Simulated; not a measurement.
The structure below was handed to an optimiser as a first guess. WF5(OH), ligands placed rigidly round W1: pentagonal pyramidal.

```xyz
8

W     -0.1030     0.3216    -0.0201
F     -0.1030     0.3216     1.8187
F      1.7397     0.3216    -0.2790
F      0.4665     2.0744    -0.2791
F     -1.5942     1.4051    -0.2791
F     -1.5942    -0.7618    -0.2791
O      0.4517    -1.3854    -0.2723
H      0.7365    -2.2972    -0.4100
```
Charge 0, spin multiplicity 1.

Task: Describe the outcome of relaxing it with PBE/def2-TZVP with def2 ECPs, restricted.

Result: After 25 energy evaluations the energy has fallen by 316.3 kJ/mol and the intended bonds are there, in a shape that is octahedral, trans F/F, F/F, F/O. The end point (Cs): minimum.

Final distances W1–F2 1.862 Å, W1–F3 1.869 Å, W1–F4 1.867 Å, W1–F5 1.869 Å, W1–F6 1.875 Å, W1–O7 1.862 Å; angles at W1 86, 87, 87, 88, 89, 89, 91, 91, 93, 93, 93, 93, 174, 174, 180°.

Spin–orbit coupling is left out, which matters for heavy atoms. Bonds are judged by distance (1.2 times the sum of covalent radii, 1.32 for bridging hydrogen, 1.5 where pieces are held stiffly; atoms across a flat four-ring of two O, N, S or halogen bridges, and doubly bridged s-block atoms, are not joined).
